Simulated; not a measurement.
Program: an electronic-structure code. Geometries: PBE0-D4/def2-TZVP. ΔE: electronic, gas phase. CCSD(T)/CBS adds triple-zeta CCSD(T) − MP2 to the extrapolated MP2 energy (def2 sets, frozen cores). One conformer a species, not always the lowest. Close contacts that the SMILES don't draw, and that count in the energies: H···Al 1.90 Å in `C[Si]1([SiH3])[BH][AlH]1`.

Reaction (formal exchange of groups at the Si–C bond): `FCOC[SiH3]` + `C[SiH]1[BH][AlH]1` → `C[Si]1([SiH3])[BH][AlH]1` + `COCF`

| species | CCSD(T)/CBS(def2) energy (Eh) |
| --- | --- |
| `FCOC[SiH3]` | -544.32881 |
| `C[SiH]1[BH][AlH]1` | -597.47411 |
| `C[Si]1([SiH3])[BH][AlH]1` | -887.77439 |
| `COCF` | -254.05716 |

Q: Work out ΔE.

A: ΔE = (-887.77439) + (-254.05716) − (-544.32881) − (-597.47411) = -0.02863 Eh = -75.2 kJ/mol.

Largest T1 diagnostic among the species: 0.016.

In def2-TZVPP, CCSD(T) changes the Hartree–Fock value by −9.7 kJ/mol (the triples alone add −2.5 kJ/mol) and MP2 changes it by −9.3 kJ/mol.

Wall-clock times of runs on species here (9 to 13 atoms): PBE0-D4/def2-TZVPP single point (4 runs), 1.4 to 5.5 s each; CCSD(T)/def2-TZVPP single point (4 runs), 43 s to 3.9 min each. They ran on 2 to 4 threads of Arm Neoverse V1. The hosts were shared, and the program was a development build.
